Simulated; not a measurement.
Reactions of C3H10O2Si, SMILES `CCO[SiH2]OC`.

Calculated with an electronic-structure code (gas phase, PBE0-D4/def2-TZVP geometries, no zero-point term in ΔE). CBS: MP2 limit from def2 TZ/QZ plus the TZ coupled-cluster correction, frozen cores. This one scheme is used for every species. Functionals use def2-TZVPP. B3LYP here is the variant with VWN-RPA as its local correlation; programs differ in this. For Ge outer-core shells are correlated without core-valence functions, which leaves a few kJ/mol of doubt a bond. Scalar relativity is left out up to krypton. One conformer a species, not always the lowest.

```tsv
reaction	B2PLYP (eV)	B3LYP-D4 (eV)	CCSD(T)/CBS(def2) (eV)
`CCO[SiH2]OC` + `O[SiH](O)F` → `CO[SiH2]O[SiH](O)F` + `CCO`	-0.17	-0.19	-0.19
`CCO[SiH2]OC` + `O[SiH](O)[O][GeH3]` → `CO[SiH2]O[SiH](O)O` + `CC[O][GeH3]`	-0.04	-0.05	-0.06
`CCO[SiH2]OC` + `B[SiH](O)F` → `CO[SiH2][SiH](O)F` + `BOCC`	-0.56	-0.59	-0.52
`CCO[SiH2]OC` → `CCO` + `CO[SiH]`	2.97	2.96	3.04
```

Largest T1 diagnostic: 0.015, for `CO[SiH]`.

Wall-clock times of runs on species here: PBE0-D4/def2-TZVP vibrational analysis (7 runs), 39 s to 2.9 min each. They ran on 2 to 4 threads of Arm Neoverse V1 (where recorded), plus one NVIDIA H100 GPU for one of the runs. Some shared hosts and GPUs; development build.
